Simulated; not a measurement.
## Nudged elastic band run: BCl3H4OSi

The input (input.yaml):

```yaml
crystal:
  periodic: [false, false, false]
  atoms:
    - { symbol: B, position_ang: [-0.034213, -0.187903, 0.238195] }
    - { symbol: Cl, position_ang: [0.218648, 0.576214, 1.876169] }
    - { symbol: Cl, position_ang: [1.205174, 0.224218, -0.994503] }
    - { symbol: Cl, position_ang: [-1.74579, -0.059589, -0.389913] }
    - { symbol: O, position_ang: [0.140061, -1.71102, 0.575418] }
    - { symbol: Si, position_ang: [-0.741265, -2.940175, -0.307127] }
    - { symbol: H, position_ang: [0.004644, -4.178986, 0.09653] }
    - { symbol: H, position_ang: [-2.16433, -3.006685, 0.145232] }
    - { symbol: H, position_ang: [-0.532814, -2.587619, -1.740477] }
    - { symbol: H, position_ang: [0.310285, -1.751956, 1.548877] }
basis:
  gaussian: { orbitals: def2-SVP }
hamiltonian:
  xc: lda
neb:
  order_check: false
  images: 5
  f_tol: 0.05
  max_iterations: 60
  final_atoms:
    - { symbol: B, position_ang: [-0.10169071, -0.22209947, -0.68914569] }
    - { symbol: Cl, position_ang: [0.27290257, -1.42489295, 2.82576377] }
    - { symbol: Cl, position_ang: [0.98210623, 1.12706973, -0.51217336] }
    - { symbol: Cl, position_ang: [-1.61692387, -0.03948526, -1.55668909] }
    - { symbol: O, position_ang: [0.21731048, -1.40814664, -0.14045099] }
    - { symbol: Si, position_ang: [-0.76551063, -2.81743146, -0.11443037] }
    - { symbol: H, position_ang: [0.04197002, -3.8196543, 0.64639082] }
    - { symbol: H, position_ang: [-2.06745643, -2.50384276, 0.55486633] }
    - { symbol: H, position_ang: [-0.96659122, -3.24399045, -1.53839103] }
    - { symbol: H, position_ang: [0.66428356, -1.27102744, 1.57266061] }
  initial_path:
    images:
      - { positions_ang: [[-0.034213, -0.187903, 0.238195], [0.218648, 0.576214, 1.876169], [1.205174, 0.224218, -0.994503], [-1.74579, -0.059589, -0.389913], [0.140061, -1.71102, 0.575418], [-0.741265, -2.940175, -0.307127], [0.004644, -4.178986, 0.09653], [-2.16433, -3.006685, 0.145232], [-0.532814, -2.587619, -1.740477], [0.310285, -1.751956, 1.548877]] }
      - { positions_ang: [[-0.02384666, -0.12478728, 0.16292741], [0.1601316, 0.37551454, 1.99135933], [1.33274486, 0.15422403, -0.98000298], [-1.70819618, -0.03584175, -0.55449655], [0.12021602, -1.68276056, 0.56023475], [-0.72887118, -2.93151797, -0.27484139], [0.06985356, -4.13864975, -0.03059557], [-2.07108116, -3.09712577, 0.28613664], [-0.72546173, -2.56761535, -1.67971251], [0.23491087, -1.57494116, 1.56739186]] }
      - { positions_ang: [[-0.01348032, -0.06167155, 0.08765983], [0.1016152, 0.17481508, 2.10654967], [1.46031571, 0.08423007, -0.96550296], [-1.67060236, -0.0120945, -0.7190801], [0.10037103, -1.65450112, 0.5450515], [-0.71647735, -2.92286093, -0.24255578], [0.13506313, -4.0983135, -0.15772113], [-1.97783232, -3.18756653, 0.42704127], [-0.91810946, -2.54761169, -1.61894802], [0.15953673, -1.39792632, 1.58590673]] }
      - { positions_ang: [[-0.00311398, 0.00144417, 0.01239224], [0.0430988, -0.02588438, 2.22174], [1.58788657, 0.0142361, -0.95100293], [-1.63300854, 0.01165275, -0.88366365], [0.08052605, -1.62624168, 0.52986825], [-0.70408353, -2.9142039, -0.21027017], [0.20027269, -4.05797725, -0.2848467], [-1.88458348, -3.2780073, 0.56794591], [-1.11075718, -2.52760804, -1.55818354], [0.0841626, -1.22091148, 1.60442159]] }
      - { positions_ang: [[-0.03597289, -0.07307038, -0.22145374], [0.11970005, -0.49222057, 2.42308126], [1.38595979, 0.38518065, -0.80472641], [-1.62764698, -0.00539325, -1.10800546], [0.12612086, -1.55354334, 0.3064285], [-0.72455923, -2.88194642, -0.17832357], [0.14750514, -3.97853626, 0.02556581], [-1.94554113, -3.01995245, 0.56358605], [-1.06270186, -2.76640218, -1.55158603], [0.27753625, -1.2376168, 1.5938346]] }
      - { positions_ang: [[-0.0688318, -0.14758492, -0.45529972], [0.19630131, -0.95855676, 2.62442252], [1.18403301, 0.75612519, -0.65844988], [-1.62228543, -0.02243926, -1.33234727], [0.17171567, -1.48084499, 0.08298875], [-0.74503493, -2.84968894, -0.14637697], [0.09473758, -3.89909528, 0.33597832], [-2.00649878, -2.76189761, 0.55922619], [-1.01464654, -3.00519631, -1.54498853], [0.4709099, -1.25432212, 1.5832476]] }
      - { positions_ang: [[-0.10169071, -0.22209947, -0.68914569], [0.27290257, -1.42489295, 2.82576377], [0.98210623, 1.12706973, -0.51217336], [-1.61692387, -0.03948526, -1.55668909], [0.21731048, -1.40814664, -0.14045099], [-0.76551063, -2.81743146, -0.11443037], [0.04197002, -3.8196543, 0.64639082], [-2.06745643, -2.50384276, 0.55486633], [-0.96659122, -3.24399045, -1.53839103], [0.66428356, -1.27102744, 1.57266061]] }
```

Command:

```bash
$ dft run input.yaml --threads 4 --pin off --max-ram 5120MiB --backend cpu --events-out ev --progress --plain --runs-dir out
```

Output, in part (warnings, iteration lines, the closing report on the highest movable image, with atoms numbered from 0):

```
NEB end point (image 0): max|allowed force component| = 2.189e-2 eV/Å (the criterion of neb.relax_end_points is 1.000e-2)
NEB end point (image 6): max|allowed force component| = 1.941e-2 eV/Å (the criterion of neb.relax_end_points is 1.000e-2)
NEB iter   1: max|band force component| = 9.717e0 eV/Å  barrier→ = 3.4094 eV  barrier← = 3.4220 eV  Δτ_max = 0.2000 Å  (188 SCF iters)
NEB iter   2: max|band force component| = 4.174e0 eV/Å  barrier→ = 1.3419 eV  barrier← = 1.3545 eV  Δτ_max = 0.2000 Å  (170 SCF iters)
NEB iter   3: max|band force component| = 1.838e0 eV/Å  barrier→ = 0.8786 eV  barrier← = 0.8912 eV  Δτ_max = 0.1962 Å  (157 SCF iters)
NEB iter   4: max|band force component| = 1.532e0 eV/Å  barrier→ = 0.7235 eV  barrier← = 0.7361 eV  Δτ_max = 0.1912 Å  (160 SCF iters)
NEB iter   5: max|band force component| = 1.527e0 eV/Å  barrier→ = 0.5216 eV  barrier← = 0.5342 eV  Δτ_max = 0.1538 Å  (147 SCF iters)
NEB iter   6: max|band force component| = 1.190e0 eV/Å  barrier→ = 0.4421 eV  barrier← = 0.4547 eV  Δτ_max = 0.1672 Å  (144 SCF iters)
NEB iter   7: max|band force component| = 7.897e-1 eV/Å  barrier→ = 0.3023 eV  barrier← = 0.3149 eV  Δτ_max = 0.0974 Å  (148 SCF iters)
NEB iter   8: max|band force component| = 5.728e-1 eV/Å  barrier→ = 0.2810 eV  barrier← = 0.2935 eV  CI = image 2  Δτ_max = 0.1992 Å  (141 SCF iters)
NEB iter   9: max|band force component| = 5.334e-1 eV/Å  barrier→ = 0.4412 eV  barrier← = 0.4538 eV  CI = image 2  Δτ_max = 0.1394 Å  (149 SCF iters)
NEB iter  10: max|band force component| = 7.312e-1 eV/Å  barrier→ = 0.5225 eV  barrier← = 0.5351 eV  CI = image 2  Δτ_max = 0.0668 Å  (148 SCF iters)
NEB iter  11: max|band force component| = 7.668e-1 eV/Å  barrier→ = 0.4888 eV  barrier← = 0.5014 eV  CI = image 2  Δτ_max = 0.0341 Å  (141 SCF iters)
NEB iter  12: max|band force component| = 1.718e-1 eV/Å  barrier→ = 0.4844 eV  barrier← = 0.4970 eV  CI = image 2  Δτ_max = 0.0549 Å  (141 SCF iters)
NEB iter  13: max|band force component| = 1.113e-1 eV/Å  barrier→ = 0.4796 eV  barrier← = 0.4922 eV  CI = image 2  Δτ_max = 0.0696 Å  (144 SCF iters)
NEB iter  14: max|band force component| = 2.032e-1 eV/Å  barrier→ = 0.4778 eV  barrier← = 0.4903 eV  CI = image 2  Δτ_max = 0.0345 Å  (139 SCF iters)
NEB iter  15: max|band force component| = 5.606e-2 eV/Å  barrier→ = 0.4770 eV  barrier← = 0.4896 eV  CI = image 2  Δτ_max = 0.0684 Å  (136 SCF iters)
NEB iter  16: max|band force component| = 6.086e-1 eV/Å  barrier→ = 0.4763 eV  barrier← = 0.4889 eV  CI = image 2  Δτ_max = 0.0337 Å  (142 SCF iters)
NEB iter  17: max|band force component| = 6.647e-2 eV/Å  barrier→ = 0.4760 eV  barrier← = 0.4886 eV  CI = image 2  Δτ_max = 0.0188 Å  (136 SCF iters)
NEB iter  18: max|band force component| = 5.914e-2 eV/Å  barrier→ = 0.4758 eV  barrier← = 0.4883 eV  CI = image 2  Δτ_max = 0.0515 Å  (137 SCF iters)
NEB iter  19: max|band force component| = 4.818e-1 eV/Å  barrier→ = 0.4756 eV  barrier← = 0.4881 eV  CI = image 2  Δτ_max = 0.0254 Å  (137 SCF iters)
NEB iter  20: max|band force component| = 4.204e-2 eV/Å  barrier→ = 0.4754 eV  barrier← = 0.4880 eV  CI = image 2  Δτ_max = 0.0000 Å  (279 SCF iters)
Total energy: -48045.88141268 eV, -1765.6535752480 hartree
Atom 0 at    -0.000734    -0.309809    -0.011935 Å, force     0.002488    -0.007969     0.002737 eV/Å
Atom 1 at     0.162662     0.068253     2.144748 Å, force     0.002879    -0.003082    -0.002202 eV/Å
Atom 2 at     1.334811     0.535354    -0.787400 Å, force    -0.001691     0.000355    -0.003025 eV/Å
Atom 3 at    -1.658067     0.069201    -0.532348 Å, force    -0.000701     0.000981    -0.000874 eV/Å
Atom 4 at     0.224040    -1.708588     0.296505 Å, force    -0.001885     0.003009     0.004190 eV/Å
Atom 5 at    -0.756993    -2.986338    -0.292057 Å, force    -0.000352    -0.000249    -0.004010 eV/Å
Atom 6 at    -0.013482    -4.222333     0.114724 Å, force     0.000538    -0.000648    -0.000816 eV/Å
Atom 7 at    -2.108038    -2.938644     0.357454 Å, force     0.000125    -0.000436    -0.000680 eV/Å
Atom 8 at    -0.840777    -2.855285    -1.781526 Å, force     0.000425     0.001269     0.000018 eV/Å
Atom 9 at     0.316977    -1.275315     1.540237 Å, force    -0.001827     0.006770     0.004661 eV/Å
Dipole moment:    -0.128727    -0.569492     0.031316 e Å
```

The run converged. A vibrational analysis at the climbing image gives one clearly imaginary mode, 620i cm⁻¹: a first-order saddle point. The orbitals stay closed-shell, which can raise the energy where a bond breaks towards radicals; this wasn't checked here.

Final band (atoms are numbered from 1 in the order of the input):

| image | path coordinate (Å) | energy (eV) | B1–Cl2 (Å) | O5–H10 (Å) | Cl2–H10 (Å) |
| --- | --- | --- | --- | --- | --- |
| 0 | 0.00 | 0.00 | 1.83 | 0.99 | 2.35 |
| 1 | 0.65 | 0.03 | 1.85 | 1.00 | 2.14 |
| 2 | 1.30 | 0.48 | 2.20 | 1.32 | 1.48 |
| 3 | 2.03 | 0.13 | 2.90 | 1.78 | 1.32 |
| 4 | 2.76 | 0.05 | 3.21 | 1.84 | 1.32 |
| 5 | 3.49 | 0.00 | 3.44 | 1.81 | 1.32 |
| 6 | 4.22 | -0.01 | 3.73 | 1.78 | 1.32 |

The run took 74 s on 4 threads of Arm Neoverse V2 (shared host), peak memory 0.18 GiB.
